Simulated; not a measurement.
Intended: carbon monosulfide (CS), singlet, geometry from GFN2-xTB, MP2/6-31G**.

The input:
Input:
```yaml
crystal:
  periodic: [false, false, false]
  atoms:
    - {symbol: C, position: [-0.00000000, -0.00000000, -1.10631145]}
    - {symbol: S, position_ang: [0.00000000, 0.00000000, 0.41486679]}
basis:
  gaussian:
    orbitals: 6-31G__.json
magnetization: {spin_polarized: false}
correlation: {method: mp2}
```
The basis file holds 6-31G** in the JSON format of the Basis Set Exchange.

The log (banner, timings and long lists left out):

```
Error: invalid value for `crystal.atoms`: an atom of a molecule in open space has symbol and position_ang alone
```

Q: Why isn't this the intended calculation, and what should change?

A: position was typed without its unit. The program stops before any SCF cycle: `Error: invalid value for 'crystal.atoms': an atom of a molecule in open space has symbol and position_ang alone`. Mend: position_ang.
```diff
   atoms:
-    - {symbol: C, position: [-0.00000000, -0.00000000, -1.10631145]}
+    - {symbol: C, position_ang: [-0.00000000, -0.00000000, -1.10631145]}
```
The mended run converges to -435.54200 Eh.
